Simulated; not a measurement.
The numbers below are computed, except where a source is named.
Species: Ts35+. Configuration: [Kr] 4d10 4f14 5s2 5p(1/2: 2, 3/2: 3) 5d10 5f(5/2: 5, 7/2: 0) (not the ground configuration).

Level of theory: Dirac Kohn-Sham, PBE, spin-unpolarised, spherical densities, finite nucleus; Fermi nuclear charge, rms radius 6.13 fm (estimated from 0.836 A^(1/3) + 0.57 fm) (a radial shooting solver on a logarithmic mesh with Libxc functionals).

Energy parts (eV):
total: -1441116.12
kinetic: 2181962.14
electron-nucleus: -4016917.03
Hartree: 413571.66
exchange-correlation: -19732.90

Orbitals (lengths in bohr, moments of r in powers of bohr):
orbital,occ.,eigenvalue (eV),<r>,<r^4>,small-component weight
1s1/2,2,-217274.6,0.008990,4.665e-08,2.31e-01
2s1/2,2,-46005.38,0.03680,5.386e-06,5.77e-02
2p1/2,2,-45099.51,0.02800,2.683e-06,5.89e-02
2p3/2,4,-31069.83,0.04237,9.587e-06,4.27e-02
3s1/2,2,-13232.56,0.09834,0.0001966,2.04e-02
3p1/2,2,-12740.49,0.09024,0.0001547,2.06e-02
3p3/2,4,-9317.049,0.1158,0.0003850,1.58e-02
3d3/2,4,-8499.259,0.09841,0.0002288,1.57e-02
3d5/2,6,-7950.285,0.1051,0.0002850,1.47e-02
4s1/2,2,-4595.183,0.2106,0.003630,8.09e-03
4p1/2,2,-4343.056,0.2053,0.003418,8.06e-03
4p3/2,4,-3343.807,0.2507,0.007355,6.22e-03
4d3/2,4,-2942.220,0.2412,0.006786,5.98e-03
4d5/2,6,-2788.469,0.2527,0.008070,5.62e-03
4f5/2,6,-2266.357,0.2309,0.006206,5.27e-03
4f7/2,8,-2219.984,0.2362,0.006716,5.12e-03
5s1/2,2,-1954.036,0.4058,0.04651,3.30e-03
5p1/2,2,-1835.144,0.4083,0.04860,3.22e-03
5p3/2,3,-1516.693,0.4833,0.09358,2.54e-03
5d3/2,4,-1336.179,0.4952,0.1068,2.34e-03
5d5/2,6,-1288.593,0.5135,0.1228,2.22e-03
5f5/2,5,-1066.461,0.5318,0.1493,1.93e-03
5f7/2,0,-1053.422,0.5398,0.1579,1.88e-03

The highest occupied level is 5f5/2 at -1066.5 eV. The electron density at the nucleus is 5.546e+07 e/bohr^3. Summed over all electrons, <r^2> = 8.334 bohr^2, which gives a Langevin (diamagnetic) susceptibility term of -6.6 x 10^-6 cm^3/mol.

The run behind this took 0.2 s on one thread (processor not recorded).
